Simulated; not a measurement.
The numbers below are computed, except where a source is named.
All-electron atom: At in [Hg] 6p5 (the NIST ground configuration).

Level of theory: scalar-relativistic Kohn-Sham, PBE, spin-unpolarised, spherical densities, finite nucleus; Fermi nuclear charge, rms radius 5.5391 fm (a radial shooting solver on a logarithmic mesh with Libxc functionals).

Energy parts (hartree):
| part | energy |
|---|---|
| total | -22859.9371 |
| kinetic | 26097.2686 |
| electron-nucleus | -57264.1911 |
| Hartree | 8718.0119 |
| exchange-correlation | -411.0266 |

Orbitals (lengths in bohr, moments of r in powers of bohr; <r^-3> diverges for s and p1/2; r(90%) holds 90 % of the orbital's charge):
| orbital | occ. | eigenvalue (hartree) | <r^-3> | r(90%) | <r> | <r^4> |
|---|---|---|---|---|---|---|
| 1s | 2 | -3522.685 | - | 0.0281 | 0.01529 | 2.954e-07 |
| 2s | 2 | -638.6926 | - | 0.100 | 0.06431 | 0.00004198 |
| 2p | 6 | -543.4470 | 34170 | 0.0961 | 0.05883 | 0.00003569 |
| 3s | 2 | -155.8398 | - | 0.243 | 0.1659 | 0.001496 |
| 3p | 6 | -128.8023 | 8037 | 0.252 | 0.1685 | 0.001698 |
| 3d | 10 | -102.4237 | 952.5 | 0.237 | 0.1528 | 0.001304 |
| 4s | 2 | -36.70258 | - | 0.520 | 0.3633 | 0.03184 |
| 4p | 6 | -27.84356 | 2018 | 0.562 | 0.3884 | 0.04308 |
| 4d | 10 | -17.96028 | 213.6 | 0.603 | 0.4064 | 0.05654 |
| 4f | 14 | -7.14841 | 44.99 | 0.657 | 0.4177 | 0.08088 |
| 5s | 2 | -6.84794 | - | 1.12 | 0.7888 | 0.6897 |
| 5p | 6 | -4.29388 | 408.9 | 1.28 | 0.8950 | 1.187 |
| 5d | 10 | -1.45648 | 30.88 | 1.67 | 1.123 | 3.400 |
| 6s | 2 | -0.71103 | - | 2.83 | 1.954 | 28.19 |
| 6p | 5 | -0.24508 | 39.40 | 3.95 | 2.635 | 107.3 |

The highest occupied level is 6p at -6.669 eV. The electron density at the nucleus is 3.807e+06 e/bohr^3 (large components only).

Cost: the calculation behind this needed 0.18 s of wall time on one thread (processor not recorded).
